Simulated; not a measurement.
Consider the isomerisation: `C[SiH](O)CF` → `C[SiH2]C(O)F`.

Program: an electronic-structure code. Geometries: PBE0-D4/def2-TZVP. ΔE: electronic, gas phase. CCSD(T)/CBS adds triple-zeta CCSD(T) − MP2 to the extrapolated MP2 energy (def2 sets, frozen cores). DFT in def2-TZVPP. B3LYP here is the variant with VWN-RPA as its local correlation; programs differ in this. Each species was taken in one conformer, which may not be the lowest.

| level | ΔE (kJ/mol) | difference from CCSD(T)/CBS |
| --- | --- | --- |
| r2SCAN-D4 | 144.9 | -6.1 |
| PBE0-D4 | 139.9 | -11.1 |
| B3LYP-D4 | 145.1 | -5.9 |
| ωB97M-V | 145.9 | -5.1 |
| B2PLYP | 148.8 | -2.2 |
| r2SCAN | 144.8 | -6.2 |
| PBE0 | 139.7 | -11.3 |
| B3LYP | 144.8 | -6.2 |
| HF/def2-TZVPP | 153.0 | 2.0 |
| MP2/def2-TZVPP | 154.1 | 3.1 |
| SCS-MP2/def2-TZVPP | 151.9 | 0.9 |
| CCSD/def2-TZVPP | 149.1 | -1.9 |
| MP2/def2-QZVPP | 156.9 | 5.9 |
| SCS-MP2/def2-QZVPP | 154.9 | 3.9 |
| MP2/CBS(def2) | 158.1 | 7.1 |
| CCSD/CBS(def2) | 153.1 | 2.1 |
| CCSD(T)/CBS | 151.0 | 0 |

Largest T1 diagnostic among the species: 0.012.

From PBE to PBE0 (25 % exact exchange), in def2-TZVPP and without D4, ΔE moves by +6.4 kJ/mol.

CCSD(T)/CBS has its own doubt, a few kJ/mol and more with outer-core shells, so smaller differences from it don't rank the levels.

Wall-clock times of runs on species here (12 atoms): PBE0-D4/def2-TZVPP single point (2 runs), 3 to 3.4 s each; B97M-V/def2-TZVPP single point, 8.5 s; MP2/def2-QZVPP single point (2 runs), 25 to 27 s each; PBE0-D4/def2-TZVP vibrational analysis, 2.9 min. They ran on 4 threads of Arm Neoverse V1 or Intel Xeon Platinum 8259CL. The hosts were shared, and the program was a development build.
